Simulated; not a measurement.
`C=N[SiH2]CF` + HBr → `C=N[SiH2]Br` + `CF` at 600 K and 1 bar (ligand exchange at the Si–C bond).

Computed with an electronic-structure code on PBE0-D4/def2-TZVP structures; ΔE is electronic, products minus reactants. CCSD(T)/CBS adds triple-zeta CCSD(T) − MP2 to the extrapolated MP2 energy (def2 sets, frozen cores). This one scheme is used for every species. For Br outer-core shells are correlated without core-valence functions, which leaves a few kJ/mol of doubt a bond. Scalar relativity is left out up to krypton. Each species was taken in one conformer, which may not be the lowest.

```tsv
species	CCSD(T)/CBS energy (Eh)	H − E (kJ/mol)	S (J/(mol·K))
`C=N[SiH2]CF`	-523.26123	264.8	435.3
HBr	-2573.91920	33.5	219.1
`C=N[SiH2]Br`	-2957.59030	177.7	399.6
`CF`	-139.63461	127.6	254.6
```

H − E and S are ideal-gas, rigid-rotor, harmonic terms from PBE0-D4/def2-TZVP, for one conformer and one mirror image of each species. 1 Eh = 2625.50 kJ/mol, R = 8.31446 J/(mol·K).

Problem. By hand: ΔE, ΔH, ΔS and ΔG.

Solution. ΔE = (-2957.59030) + (-139.63461) − (-523.26123) − (-2573.91920) = -0.04448 Eh = -116.8 kJ/mol. Δ(H − E) = 177.7 + 127.6 − 264.8 − 33.5 = 7.0, so ΔH = -109.8 kJ/mol. ΔS = 399.6 + 254.6 − 435.3 − 219.1 = -0.2 J/(mol·K). ΔG = -109.8 − 600 × (-0.2)/1000 = -109.7 kJ/mol.

Problem. By hand: the equilibrium constant, and the temperature at which ΔG would vanish if ΔH and ΔS stayed fixed.

Solution. log₁₀ K = −ΔG/(RT ln 10) = 9.6. ΔG = 0 at ΔH/ΔS = 549000 K, far beyond where these terms or the molecules hold.

The number of gas molecules stays the same, so ΔS is small and ΔH decides. A doubt of 5 kJ/mol in ΔE shifts log₁₀ K by 0.4 here. Other conformers and mirror images would add mixing entropy, several J/(mol·K) or more a flexible species. These are equilibria of isolated gas molecules and say nothing of rates. Largest T1 diagnostic: 0.012 (customary marks: 0.02 for closed shells, 0.045 for open ones).

Wall-clock times of runs on species here (2 to 11 atoms): PBE0-D4/def2-TZVP relaxation (4 runs), 2.5 to 25 s each; PBE0-D4/def2-TZVP vibrational analysis (4 runs), 3.5 s to 2.2 min each. They ran on 2 to 4 threads of AMD EPYC 7R13 or Arm Neoverse V2 (where recorded). Some hosts were shared with other jobs. The program was a development build.
